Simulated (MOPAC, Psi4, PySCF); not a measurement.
Two rigid molecules brought together: C2H2 ··· F2 (SMILES C#C and FF), singlet. Monomers: optimised at B3LYP-D3(BJ) (def2-TZVP), held rigid. Orientation: lowest of the rigid-body minima from ten starts at GFN2-xTB. Only R, the distance of the centres of mass, is varied, so the lowest point isn't the relaxed dimer.

Geometry at R = 3.21 Å (first 4 atoms: monomer A):
```
6

C     -0.5273    -0.2802     0.0399
C      0.5273     0.2801    -0.0400
H     -1.4639    -0.7770     0.1112
H      1.4638     0.7771    -0.1111
F      0.2516     0.5684    -3.2231
F     -0.9797    -0.0842    -3.1331
```

- MP2/aug-cc-pVTZ = DF-MP2/aug-cc-pVTZ, frozen core, counterpoise-corrected in Psi4 1.11
- PM6, restricted, heats of formation (MOPAC)
- RHF/STO-3G = restricted Hartree-Fock/STO-3G, no counterpoise correction (PySCF)
- PM3, restricted, heats of formation (MOPAC)
- RKS-B3LYP/LANL2DZ = restricted B3LYP/LANL2DZ, no counterpoise correction (PySCF)

Interaction energies in kcal/mol (negative: bound); R is the distance of the centres of mass, d the C2···F5 distance.

```
R / Å  d / Å  MP2/aug-cc-pVTZ    PM6  RHF/STO-3G    PM3  RKS-B3LYP/LANL2DZ
-----  -----  ---------------  -----  ----------  -----  -----------------
2.58    2.58             5.09   4.15        3.90   5.82               5.90
2.84    2.84             1.49   1.22        1.10   2.43               1.96
3.04    3.04             0.39   0.40        0.37   1.51               0.70
3.21    3.21            -0.03   0.12        0.13   1.04               0.19
3.45    3.45            -0.23   0.00        0.02   0.54              -0.09
3.62    3.62            -0.25  -0.02        0.00   0.32              -0.13
3.88    3.88            -0.22  -0.01       -0.01   0.12              -0.11
4.21    4.21            -0.15   0.00        0.00   0.03              -0.05
4.68    4.68            -0.08   0.00        0.00  -0.01               0.00
5.44    5.44            -0.02   0.00        0.00  -0.01               0.01
6.44    6.44            -0.01   0.00        0.00   0.00               0.00
7.67    7.67             0.00   0.00        0.00   0.00               0.00
```

Lowest grid point: MP2/aug-cc-pVTZ -0.25 kcal/mol at R = 3.62 Å; PM6 -0.02 kcal/mol at R = 3.62 Å; RHF/STO-3G -0.01 kcal/mol at R = 3.88 Å; PM3 -0.01 kcal/mol at R = 5.44 Å; RKS-B3LYP/LANL2DZ -0.13 kcal/mol at R = 3.62 Å.
